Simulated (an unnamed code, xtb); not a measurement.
**Ranking isomers of C2H7AlO**

4 gas-phase structures of C2H7AlO, found in a search over its isomers (lower ones may exist). Each was relaxed with GFN2-xTB:

A. `[CH3][Al]([CH3])[OH]`, a singlet
B. `C[O][AlH][CH3]`, a singlet
C. `C[CH2][AlH][OH]`, a singlet
D. `CC[O][AlH2]`, a singlet

**Question.** Which do you expect lowest at r2SCAN-D4/def2-SVP, and how would the others follow?

**Answer.** Calculated order at r2SCAN-D4/def2-SVP: A (0.0), C (15.4), B (20.8), D (27.5) kcal/mol.

Energies above the lowest of each column, in kcal/mol; the last columns are at PBE0-D3(BJ)/pcseg-1 geometries and were run for some of them only (a dash: not run or not comparable):

| structure | GFN2-xTB | HF/STO-3G | r2SCAN-D4/def2-SVP | PBE0-D3(BJ)/pcseg-1 | CCSD(T)/def2-SVP + ΔMP2/def2-TZVPP |
| --- | --- | --- | --- | --- | --- |
| A | 20.4 | 0.0 | 0.0 | 0.0 | 0.0 |
| C | 12.1 | 16.2 | 15.4 | 13.7 | 14.3 |
| B | 15.9 | 7.6 | 20.8 | 22.1 | 24.1 |
| D | 0.0 | 17.5 | 27.5 | – | – |

CCSD(T)/def2-SVP + ΔMP2/def2-TZVPP puts A lowest of those it was run on; GFN2-xTB picks D. Flexible structures stand in one conformer each, not always the lowest. B keeps a small imaginary mode. Frequencies (PBE0-D3(BJ)/pcseg-1) were run for A, B, C alone. The ΔMP2 step shifts differences by up to 4.7 kcal/mol, which makes them less sure. ΔMP2 is the change of the MP2 energy from the smaller to the larger basis.

Over these structures GFN2-xTB departs from r2SCAN-D4/def2-SVP by 12.4 kcal/mol on average once a common shift is removed. The r2SCAN-D4/def2-SVP energy: about 1.6 s on a shared host (unnamed code).

Hardware used for the timed runs behind this: 2 threads of Arm Neoverse V1. The machines were shared, and the unnamed code was a development build.
